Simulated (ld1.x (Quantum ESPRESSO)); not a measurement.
**Th (Z = 90): one change to a TM semilocal potential, before and after**

* Element: Th (Z = 90)
* Generator: ld1.x (Quantum ESPRESSO) 7.5
* Type: norm-conserving Troullier–Martins (semilocal form)
* Functional: PBE
* Relativity: scalar-relativistic
* Frozen core: [Xe] 4f14 5d10 6s2
* Valence charge: 10
* Reference configuration: 5f0 6p6 6d2 7s2 7p0
* Partial waves: 7s (bound): rc 2.75 bohr; 6p (bound): rc 2.95 bohr; 6d (bound): rc 3.70 bohr; 5f (bound, empty): rc 2.05 bohr
* Local potential: the f channel
* Core correction: Bessel-smoothed model core inside 1.35 bohr

All-electron outer shells of the reference configuration (PBE, scalar-relativistic, ld1.x):

```json
{"shell": "5d", "level (eV)": "-90.90", "outermost node (bohr)": "0.44", "outermost maximum (bohr)": "0.83"}
{"shell": "6s", "level (eV)": "-45.89", "outermost node (bohr)": "0.81", "outermost maximum (bohr)": "1.42"}
{"shell": "6p", "level (eV)": "-23.33", "outermost node (bohr)": "0.93", "outermost maximum (bohr)": "1.67"}
{"shell": "7s", "level (eV)": "-4.41", "outermost node (bohr)": "1.82", "outermost maximum (bohr)": "3.53"}
{"shell": "5f", "level (eV)": "-3.80", "outermost node (bohr)": "0.46", "outermost maximum (bohr)": "1.15"}
{"shell": "6d", "level (eV)": "-3.08", "outermost node (bohr)": "1.13", "outermost maximum (bohr)": "2.43"}
{"shell": "7p", "level (eV)": "-1.25", "outermost node (bohr)": "2.27", "outermost maximum (bohr)": "4.89"}
```

Change: all radii but the core radius scaled by about 0.90 (s 2.48, p 2.66, d 3.34, f 1.86 bohr).

Cutoffs: the cutoffs (Ry, on a coarse ladder) from which the occupation-weighted sum of valence levels, in a spherical-Bessel basis at the reference potential, stays within 10 and 1 mRy of its value at 400 Ry; they do not see the model core or the augmentation charge, which bear on the density cutoff. Errors are all-electron minus pseudo energies relative to the spin-unpolarised reference configuration.

Task: What does the change do?

Result: The potential gets harder (15 Ry and 30 Ry → 30 Ry and 50 Ry); a bound ghost appears in s, which as a rule spoils a file; the number of tests that count goes from 6 to 0. A smaller radius makes the pseudo-wave follow the all-electron one further in, where it bends more sharply, so more plane waves are needed. A semilocal file is local in each channel, so a ghost entry of none says nothing of the separable form that plane-wave codes build from it.

| quantity | base | changed |
| --- | --- | --- |
| cutoff, loose | 15 Ry | 30 Ry |
| cutoff, tight | 30 Ry | 50 Ry |
| loose cutoff by channel (10 mRy a level) | s 8 Ry, p 8 Ry, d 8 Ry | s 12 Ry, p 10 Ry, d 8 Ry |
| bound ghosts | none | s |
| tests counted (converged, no solver errors) | 6 of 7 | 0 of 7 |

Base: The cutoffs count occupied waves only; the empty 5f level needs 60 Ry at the loose tolerance. Tests not counted: 5f0 6p6 6d2 7s0 7p2 (solver errors, printed error -37.7 eV). Changed file: The cutoffs count occupied waves only; the empty 5f level needs 70 Ry at the loose tolerance. Tests not counted: all (the test run did not reproduce the reference configuration, from which every error is measured). A true bound ghost makes a file unfit for plane-wave use even where its test errors are small: the radial tests pick states by their node count and pass the ghost by. Where a test does run into it, the solver fails or the error is huge.

Run times: of two timed runs behind this, the shorter took 2.9 s of wall time and the longer 3.5 s, on one thread (processor not recorded).
